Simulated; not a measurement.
Task: Ionisation of the protactinium ion Pa+, [Rn] 5f2 7s2, to [Rn] 5f2 6d1 as the strength of local exchange is varied. All-electron calculation, Dirac Kohn-Sham, Slater X-alpha exchange (alpha = 2/3 is LDA exchange), no correlation, spin-unpolarised, spherical densities, finite nucleus; open shells fill j = l - 1/2 first; Fermi nuclear charge, rms radius 5.6995 fm. Program: a radial shooting solver on a logarithmic mesh with Libxc functionals.

alpha  E(Pa+) (hartree)  exchange (hartree)  IE (eV)  -e of the level emptied (eV)  <r> of it (bohr)
0.63        -27238.4277           -420.2861   12.082                 8.751 (7s1/2)             3.836
0.631       -27239.0949           -420.9636   12.085                 8.757 (7s1/2)             3.835
0.667       -27263.1225           -445.3758   12.192                 8.972 (7s1/2)             3.806
0.703       -27287.1714           -469.8304   12.298                 9.190 (7s1/2)             3.777
0.763       -27327.3003           -510.6822   12.471                 9.561 (7s1/2)             3.730
1.015       -27496.4870           -683.5423   13.149                11.207 (7s1/2)             3.543
1.039       -27512.6542           -700.1131   13.209                11.371 (7s1/2)             3.526
x           -27247.1017           -429.0963   12.121                 8.828 (7s1/2)             3.825

Which alpha was used in the last row?

Result: alpha = 0.643. NIST Atomic Spectra Database: 11.9 +/- 0.4 eV (semi-empirical). The central value is not met in this range of alpha. Spin polarisation and multiplet splitting are left out, so open shells lie too high by an amount that depends on their filling.

Beside tabulated values, note that spin-unpolarised runs miss the spin-polarisation part of the exchange energy of open shells.

Timing: 16 timed runs behind this needed 0.19 to 0.22 s of wall time each (median 0.21 s), on one thread (processor not recorded).
